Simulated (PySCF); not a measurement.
## A parent and its derivatives

Method used: TDDFT B3LYP/def2-SVPD, vertical, gas phase, core orbitals frozen in the response (PySCF). Geometries: PBE0-D3(BJ)/def2-SVP; one conformer of each isolated species. Triplets are in the Tamm–Dancoff approximation. 'Strongest' means the level of largest summed f among the lowest 15 singlets; it needn't be the same kind of state in each. Ions are computed without counter-ions or solvent.

Parent: [Cu(C2H4)3]+, `[CH2]1=[CH2]->[Cu+]<-123(<-[CH2]=[CH2]->2)<-[CH2]=[CH2]->3`, with lowest singlet excitation energy 5.88 eV, S1–T1 gap 1.27 eV, HOMO–LUMO gap 6.85 eV, oscillator strength of the strongest level 0.46, lowest triplet energy 4.61 eV. Its spectrum: 5.88 eV (f 0.000); 6.02 eV (f 0.000); 6.06 eV (f 0.009 summed over 2 states); 6.16 eV (f 0.008); 6.19 eV (f 0.456 summed over 3 states).

Shifts from the parent:

```json
{"change": "all three: C2H4 to CO", "SMILES": "[O+]#[C-]->[Cu+](<-[C-]#[O+])<-[C-]#[O+]", "Δ S1 (eV)": "-1.06", "Δ S1−T1 (eV)": "-1.07", "Δ gap (eV)": "-0.66", "Δ f (strongest)": "-0.12", "Δ T1 (eV)": "+0.01"}
{"change": "all three: C2H4 to PH3", "SMILES": "[PH3]->[Cu+](<-[PH3])<-[PH3]", "Δ S1 (eV)": "-1.03", "Δ S1−T1 (eV)": "-1.02", "Δ gap (eV)": "-0.81", "Δ f (strongest)": "+0.17", "Δ T1 (eV)": "-0.01"}
```

Predict the same shifts for this change: all three: C2H4 to NH3 (`[NH3]->[Cu+](<-[NH3])<-[NH3]`).

Δ lowest singlet excitation energy -1.69 eV, Δ S1–T1 gap -1.07 eV, Δ HOMO–LUMO gap -1.52 eV, Δ oscillator strength of the strongest level -0.38, Δ lowest triplet energy -0.62 eV. Spectrum: 296 nm (f 0.005); 287 nm (f 0.006); 251 nm (f 0.000 summed over 2 states); 245 nm (f 0.000); 240 nm (f 0.001). S1 falls most with all three: C2H4 to NH3 (-1.69 eV); all changes lower it. S1 is simply the lowest singlet of each species and needn't be the same kind of state throughout.

Cost: 4 timed runs behind this (TDDFT B3LYP/def2-SVPD; inputs of 7 to 19 atoms) took 26 s to 3.3 min of wall time each, on one thread of various Arm Neoverse and Intel Xeon processors. The hosts were shared with other jobs, which can slow a run.
